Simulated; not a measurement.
Reactions of CH$_{10}$BNSi$_{2}$, SMILES `CN([SiH3])B[SiH3]`.

Program: an electronic-structure code. Geometries: PBE0-D4/def2-TZVP. ΔE: electronic, gas phase. CCSD(T)/CBS adds triple-zeta CCSD(T) − MP2 to the extrapolated MP2 energy (def2 sets, frozen cores). This one scheme is used for every species. Functionals use def2-TZVPP. Triplets are unrestricted, without spin–orbit coupling. For Sc outer-core shells are correlated without core-valence functions, which leaves a few kJ/mol of doubt a bond. Scalar relativity is left out up to krypton. One conformer a species, not always the lowest.

```
                                                                                        reaction  CCSD(T)/CBS(def2) (eV)
                                   `CN([SiH3])B[SiH3]` + `C1=CC1` → `[SiH3]C1=CC1` + `CNB[SiH3]`                    0.04
                                     `CN([SiH3])B[SiH3]` + `BBCC` → `CCBB[SiH3]` + `BN(C)[SiH3]`                   -0.17
                                 `CN([SiH3])B[SiH3]` + `NC(N)=O` → `NC(=O)N[SiH3]` + `CNB[SiH3]`                   -0.26
`CN([SiH3])B[SiH3]` + `[NH2][Sc]([OH])[O][SiH3]` → `[NH2][Sc]([O][SiH3])[O][SiH3]` + `CNB[SiH3]`                       ?
                       `CN([SiH3])B[SiH3]` + `O[CH2][ZnH]` → `[SiH3]O[CH2][ZnH]` + `BN(C)[SiH3]`                   -1.21
                                                       `CN([SiH3])B[SiH3]` → `NB([SiH3])C[SiH3]`                   -0.51
                                      `CN([SiH3])B[SiH3]` → `[SiH3]BN[SiH3]` + `[CH2]` (triplet)                       ?
                             `CN([SiH3])B[SiH3]` + `[SiH3]SS` → `[SiH3]SS[SiH3]` + `BN(C)[SiH3]`                   -0.85
                                                       `CN([SiH3])B[SiH3]` → `CBN([SiH3])[SiH3]`                   -1.41
                        `CN([SiH3])B[SiH3]` + `Cl[SiH]1CO1` → `C[Si]1(Cl)CO1` + `[SiH3]BN[SiH3]`                       ?
```

Problem. Fill in the missing values. (Estimate.)

Solution. The calculation gave: `CN([SiH3])B[SiH3]` + `[NH2][Sc]([OH])[O][SiH3]` → `[NH2][Sc]([O][SiH3])[O][SiH3]` + `CNB[SiH3]`: -0.87 eV; `CN([SiH3])B[SiH3]` → `[SiH3]BN[SiH3]` + `[CH2]` (triplet): +4.18 eV; `CN([SiH3])B[SiH3]` + `Cl[SiH]1CO1` → `C[Si]1(Cl)CO1` + `[SiH3]BN[SiH3]`: -0.92 eV.

Largest T1 diagnostic: 0.015, for `[NH2][Sc]([OH])[O][SiH3]`.

Wall-clock times of runs on species here (3 to 15 atoms): PBE0-D4/def2-TZVPP single point (21 runs), 0.3 to 9.5 s each on 2 to 4 threads, plus one NVIDIA H100 GPU for 3 of the runs; PBE0-D4/def2-TZVP relaxation (21 runs), 1.4 to 99 s each on 2 to 4 threads, plus one NVIDIA H100 GPU for 3 of the runs; CCSD(T)/def2-TZVPP single point (19 runs), 1 s to 12 min each on 2 to 4 threads, plus one NVIDIA H100 GPU for 3 of the runs; PBE0-D4/def2-TZVP vibrational analysis (14 runs), 1.9 s to 3.8 min each on 2 to 4 threads, plus one NVIDIA H100 GPU for 3 of the runs. They ran on various AMD EPYC, Arm Neoverse and Intel Xeon processors (where recorded). Some hosts and some GPUs were shared, so the times are rough. The program was a development build.
